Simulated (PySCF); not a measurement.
# EPR parameters of [C7H8F2]+

Compound: C7H8F2 (charge +1 and doublet state).
Cartesian coordinates in Å at the GFN2-xTB level; atoms count from 1:
```xyz
17
C7H8F2 angstrom
C      2.2676    0.2868    0.5557
C      1.2892   -0.7896    0.1429
C     -0.1043   -0.4013   -0.0261
C     -1.1990   -1.2337   -0.2036
C     -2.3689   -0.4874   -0.4758
C     -2.0442    0.8455   -0.4648
F     -2.8263    1.8478   -0.7071
C     -0.5976    1.0310   -0.0629
F      0.1125    1.8314   -0.8976
H      3.2652   -0.1333    0.6471
H      1.9876    0.7307    1.5110
H      2.3106    1.0967   -0.1738
H      1.6319   -1.2386   -0.8078
H      1.3329   -1.6529    0.8268
H     -1.1739   -2.3092   -0.1516
H     -3.3457   -0.8980   -0.6652
H     -0.5447    1.4860    0.9429
```

The hyperfine couplings belong to this conformer and change with its torsions.

Identity: `CC[C+]1[CH]C=C(F)[C@@H]1F` [radical] (charge +1).

Computed with UKS B3LYP, pcH-1 on C F H, non-relativistic, mean-field spin-orbit, GIAO (PySCF). Geometry: GFN2-xTB, one conformer, isolated ion. A GFN2-xTB geometry isn't a minimum of the functional, and hyperfine couplings can be far from their values at a DFT geometry, by a factor of two or more for some ions and for spin on atoms past the first row. No stability test was run, so a lower SCF solution isn't excluded.

```json
{
  "g1, g2, g3": "2.00244, 2.00332, 2.00402",
  "g_iso": "2.00326",
  "Form of g": "rhombic: the two nearest values differ by 45 % of g3 − g1",
  "⟨S²⟩": "0.7568 (exact 0.7500)",
  "α and β electrons": "34, 33",
  "HOMO–LUMO gap, α and β orbitals": "4.31, 3.96 eV",
  "Total energy": "-470.92021 Eh"
}
```

Hyperfine couplings atom by atom, in mT; T1 to T3 are the principal values of the dipolar part (MHz turned into mT with g_iso):

```json
{"atom": "C1", "isotope": "13C", "a_iso": "0.02", "T1": "-0.03", "T2": "-0.02", "T3": "0.04", "Mulliken spin population": "0.00"}
{"atom": "C2", "isotope": "13C", "a_iso": "-0.52", "T1": "-0.16", "T2": "-0.08", "T3": "0.25", "Mulliken spin population": "-0.02"}
{"atom": "C3", "isotope": "13C", "a_iso": "1.03", "T1": "-1.17", "T2": "-1.14", "T3": "2.31", "Mulliken spin population": "0.38"}
{"atom": "C4", "isotope": "13C", "a_iso": "-0.03", "T1": "-0.52", "T2": "-0.46", "T3": "0.98", "Mulliken spin population": "0.13"}
{"atom": "C5", "isotope": "13C", "a_iso": "-0.21", "T1": "-0.36", "T2": "-0.31", "T3": "0.67", "Mulliken spin population": "0.08"}
{"atom": "C6", "isotope": "13C", "a_iso": "1.22", "T1": "-1.16", "T2": "-1.14", "T3": "2.31", "Mulliken spin population": "0.33"}
{"atom": "F7", "isotope": "19F", "a_iso": "2.89", "T1": "-5.93", "T2": "-5.49", "T3": "11.42", "Mulliken spin population": "0.06"}
{"atom": "C8", "isotope": "13C", "a_iso": "-0.66", "T1": "-0.02", "T2": "-0.01", "T3": "0.03", "Mulliken spin population": "-0.04"}
{"atom": "F9", "isotope": "19F", "a_iso": "0.20", "T1": "-0.79", "T2": "-0.21", "T3": "1.00", "Mulliken spin population": "0.01"}
{"atom": "H10", "isotope": "1H", "a_iso": "-0.01", "T1": "-0.04", "T2": "-0.03", "T3": "0.08", "Mulliken spin population": "0.00"}
{"atom": "H11", "isotope": "1H", "a_iso": "0.22", "T1": "-0.06", "T2": "-0.04", "T3": "0.10", "Mulliken spin population": "0.00"}
{"atom": "H12", "isotope": "1H", "a_iso": "0.25", "T1": "-0.06", "T2": "-0.04", "T3": "0.10", "Mulliken spin population": "0.00"}
{"atom": "H13", "isotope": "1H", "a_iso": "4.16", "T1": "-0.18", "T2": "-0.07", "T3": "0.25", "Mulliken spin population": "0.04"}
{"atom": "H14", "isotope": "1H", "a_iso": "3.01", "T1": "-0.17", "T2": "-0.04", "T3": "0.21", "Mulliken spin population": "0.03"}
{"atom": "H15", "isotope": "1H", "a_iso": "-0.42", "T1": "-0.29", "T2": "-0.12", "T3": "0.41", "Mulliken spin population": "-0.01"}
{"atom": "H16", "isotope": "1H", "a_iso": "-0.30", "T1": "-0.22", "T2": "-0.11", "T3": "0.34", "Mulliken spin population": "0.00"}
{"atom": "H17", "isotope": "1H", "a_iso": "-0.18", "T1": "-0.16", "T2": "0.00", "T3": "0.16", "Mulliken spin population": "0.00"}
```

Largest spin populations (Mulliken): C3 (+0.38), C6 (+0.33), C4 (+0.13) and C5 (+0.08).

The SMILES `CC[C+]1[CH]C=C(F)[C@@H]1F` draws the unpaired electron on C4, whose computed spin population is only +0.13.

Axes: g2 points within 5° of the C4–C5 bond.

Under fast tumbling the dipolar parts average out, and these isotropic splittings remain (the largest six): 1 × 1H (H13, I = 1/2, 2 lines) with 4.16 mT, 1 × 1H (H14, I = 1/2, 2 lines) with 3.01 mT, 1 × 19F (F7, I = 1/2, 2 lines) with 2.89 mT, 1 × 1H (H15, I = 1/2, 2 lines) with 0.42 mT, 1 × 1H (H16, I = 1/2, 2 lines) with 0.30 mT and 1 × 19F (F9, I = 1/2, 2 lines) with 0.20 mT.

Nuclei that the bonding pattern makes equivalent are averaged, as if the motion that swaps them (rotation, inversion, ring flip) were fast. The three 1H nuclei of mean +4.4 MHz run from -0.2 to 7.1 MHz in the frozen geometry.

The 13C coupling of C6 (34.1 MHz) shows only in satellite lines or after enrichment, since that isotope makes up about 1.07 % of natural carbon.

The PySCF run behind this (17 atoms in its input) needed 1.9 min (wall time) on one thread of Arm Neoverse V1, with a peak memory of 1.1 GiB. The host was shared, so the time is rough.
